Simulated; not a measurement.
The mendelevium ion Md+, configuration [Rn] 5f13 7s1.

Method: Dirac Kohn-Sham, revPBE, spin-unpolarised, spherical densities, finite nucleus; open shells fill j = l - 1/2 first; Fermi nuclear charge, rms radius 5.89 fm (estimated from 0.836 A^(1/3) + 0.57 fm); computed with a radial shooting solver on a logarithmic mesh with Libxc functionals.

Energy parts (hartree):
| part | energy |
|---|---|
| total | -35811.5859 |
| kinetic | 46425.0872 |
| electron-nucleus | -94824.9491 |
| Hartree | 13160.8039 |
| exchange-correlation | -572.5279 |

Orbitals (lengths in bohr, moments of r in powers of bohr; r(90%) holds 90 % of the orbital's charge):
orbital,occ.,eigenvalue (hartree),r(90%)
1s1/2,2,-5357.072,0.0221
2s1/2,2,-1038.063,0.0777
2p1/2,2,-1005.927,0.0666
2p3/2,4,-779.6236,0.0819
3s1/2,2,-269.6767,0.189
3p1/2,2,-254.5873,0.181
3p3/2,4,-201.1848,0.209
3d3/2,4,-177.4554,0.186
3d5/2,6,-167.2755,0.194
4s1/2,2,-72.37205,0.393
4p1/2,2,-65.29505,0.393
4p3/2,4,-50.73414,0.448
4d3/2,4,-39.57552,0.449
4d5/2,6,-37.00524,0.464
4f5/2,6,-22.30086,0.456
4f7/2,8,-21.58261,0.463
5s1/2,2,-16.81919,0.785
5p1/2,2,-13.87044,0.814
5p3/2,4,-10.07212,0.930
5d3/2,4,-5.75864,1.04
5d5/2,6,-5.19917,1.08
5f5/2,6,-0.48690,1.72
5f7/2,7,-0.40824,1.81
6s1/2,2,-2.50442,1.76
6p1/2,2,-1.62754,1.99
6p3/2,4,-1.05692,2.43
7s1/2,1,-0.34993,5.08

The highest occupied level is 7s1/2 at -9.522 eV. The density falls to 0.001 e/bohr^3 at r = 4.33 bohr.

The run behind this took 0.16 s of wall time on one thread (processor not recorded).
